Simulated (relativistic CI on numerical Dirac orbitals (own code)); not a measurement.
## One change at a time: Md XCV

Base calculation: Dirac-Coulomb-Breit CI, separate exchange-only KLI orbitals for each configuration, QED by a radiative potential, unscaled Slater integrals.

Configuration list (outside the closed core 1s2): 2s²2p³, 2s2p⁴, 2p⁵, 2s²2p²3s, 2s²2p²3p, 2s²2p²3d, 2p⁴3s, 2p⁴3p, 2p⁴3d, 2s2p³3s, 2s2p³3p, 2s2p³3d, 2s²2p²4s, 2s²2p²4p, 2s²2p²4d, 2s²2p²4f, 2s²2p3s², 2s²2p3s3p, 2s²2p3s3d, 2s²2p²5s, 2s²2p3p², 2s²2p²5p, 2s²2p²5d, 2s²2p²5f, 2s²2p²5g, 2s²2p3p3d, 2s2p³4s, 2s2p²3s², 2s²2p3d², 2s2p³4p, 2s2p³4d, 2s2p³4f, 2s2p²3s3p, 2s2p²3s3d, 2s2p²3p², 2s2p²3p3d. Levels of other configurations are missing.

The lowest level and the first level of each name with at least 55 % of one term (blank where a level has no safe partner in the second run):

```tsv
Level	Base (eV)	Shift (eV)
2s²2p³ ²P°3/2	0.0	0.0
2s²2p³ ⁴S°3/2	6344.3	+2.3
2s²2p³ ²D°5/2	6362.1	+2.2
2s²2p³ ²P°1/2	6455.8	+2.3
2s2p⁴ ⁴P5/2	6931.5	+54.0
2s2p⁴ ²S1/2	7102.6	+54.1
2s2p⁴ ⁴P3/2	13333.6	+56.4
2s2p⁴ ²D5/2	13375.3	+56.4
2s2p⁴ ²P1/2	13498.6	+56.5
2s2p⁴ ²D3/2	13499.2	+56.5
2p⁵ ²P°3/2	14148.0	+107.8
2p⁵ ²P°1/2	20554.2	+110.8
2s²2p²3s ⁴P3/2	22374.8	-2.8
2s²2p²3s ²D5/2	22389.8	-2.9
2s²2p²3s ²P1/2	22390.4	-2.9
2s²2p²3s ²D3/2	22402.6	-2.9
2s²2p²3p ²F°7/2	24434.8	+12.3
2s²2p²3p ²D°5/2	24481.9	+12.3
2s²2p²3d ²G7/2	24587.1	+16.5
2s²2p²3d ⁴D1/2	24587.7	+16.5
```

At this charge energies of transitions that change n are usually good to better than 1 %, and those within a shell (Δn = 0) to a few per cent.

(1) One thing was changed in a second run, which moved the levels as shown. Which?
A. Breit term removed
B. valence Slater integrals scaled by 0.9
C. only the first 3 configurations
D. configuration mixing switched off
E. QED terms removed

## Answers

(1) E. QED terms removed. QED shifts follow the density of s (and p1/2) electrons at the nucleus, so configurations move by their count of such electrons; where none moves, the smaller shifts of p3/2 electrons and of j = l + 1/2 against j = l − 1/2 set the pattern.

LS names give the leading component of a level, which can be under half, so a name can repeat, a term be missing and a line seem to break the LS rules.

Cost: of two timed runs behind this, the shorter took 0.97 s of wall time and the longer 2.2 s, on one thread (processor not recorded).
